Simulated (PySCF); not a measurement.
The aim was a calculation of C4H10O, triplet, at the geometry of the source list (a higher spin typed on purpose: for a closed-shell molecule this is an excited state) (in this run its highest filled SCF level lies above zero, so its values depend strongly on the basis, on diffuse functions most of all) with BLYP/6-31G (PySCF).

PySCF was given this input:
```python
from pyscf import gto, scf, dft

mol = gto.M(
    atom='''
C     2.33990000    0.29140000   -0.07890000
C     0.85370000    0.58230000    0.05270000
O     0.20670000   -0.58960000    0.50070000
C    -1.18120000   -0.45810000    0.70320000
C    -1.99870000   -0.47500000   -0.58790000
H     2.74080000   -0.02680000    0.87880000
H     2.49490000   -0.50500000   -0.80050000
H     2.86400000    1.18340000   -0.41010000
H     0.68380000    1.39660000    0.77700000
H     0.44960000    0.90350000
H    -1.39240000    0.46320000    1.26820000
H    -1.45480000   -1.31780000    1.32140000
H    -3.05810000   -0.48750000   -0.34760000
H    -1.75520000   -1.36380000   -1.16360000
H    -1.79300000    0.40310000   -1.19500000
''',
    basis='6-31g',
    charge=0,
    spin=2,
    verbose=4,
)

mf = dft.UKS(mol)
mf.xc = 'blyp'
mf.kernel()
```

The log (banner, timings and long lists left out):

```
Traceback (most recent call last):
  File "input.py", line 3, in <module>
  File "site-packages/pyscf/gto/mole.py", line 119, in M
  File "site-packages/pyscf/gto/mole.py", line 2558, in build
  File "site-packages/pyscf/gto/mole.py", line 394, in format_atom
  File "site-packages/pyscf/gto/mole.py", line 394, in <listcomp>
  File "site-packages/pyscf/gto/mole.py", line 372, in str2atm
ValueError: Coordinates error in H     0.44960000    0.90350000
```

### Question
Find the mistake and give the fix.

### Answer
The z coordinate of atom 10 was lost. The program stops before any SCF cycle: `ValueError: Coordinates error in H     0.44960000    0.90350000`. Mend: give three coordinates.
```diff
     atom='''
-C     2.33990000    0.29140000   -0.07890000
-C     0.85370000    0.58230000    0.05270000
-O     0.20670000   -0.58960000    0.50070000
-C    -1.18120000   -0.45810000    0.70320000
-C    -1.99870000   -0.47500000   -0.58790000
-H     2.74080000   -0.02680000    0.87880000
-H     2.49490000   -0.50500000   -0.80050000
-H     2.86400000    1.18340000   -0.41010000
-H     0.68380000    1.39660000    0.77700000
-H     0.44960000    0.90350000
-H    -1.39240000    0.46320000    1.26820000
-H    -1.45480000   -1.31780000    1.32140000
-H    -3.05810000   -0.48750000   -0.34760000
-H    -1.75520000   -1.36380000   -1.16360000
-H    -1.79300000    0.40310000   -1.19500000
+C     2.339900    0.291400   -0.078900
+C     0.853700    0.582300    0.052700
+O     0.206700   -0.589600    0.500700
+C    -1.181200   -0.458100    0.703200
+C    -1.998700   -0.475000   -0.587900
+H     2.740800   -0.026800    0.878800
+H     2.494900   -0.505000   -0.800500
+H     2.864000    1.183400   -0.410100
+H     0.683800    1.396600    0.777000
+H     0.449600    0.903500   -0.918500
+H    -1.392400    0.463200    1.268200
+H    -1.454800   -1.317800    1.321400
+H    -3.058100   -0.487500   -0.347600
+H    -1.755200   -1.363800   -1.163600
+H    -1.793000    0.403100   -1.195000
 ''',
```
The mended run converges to -233.19115 Eh.
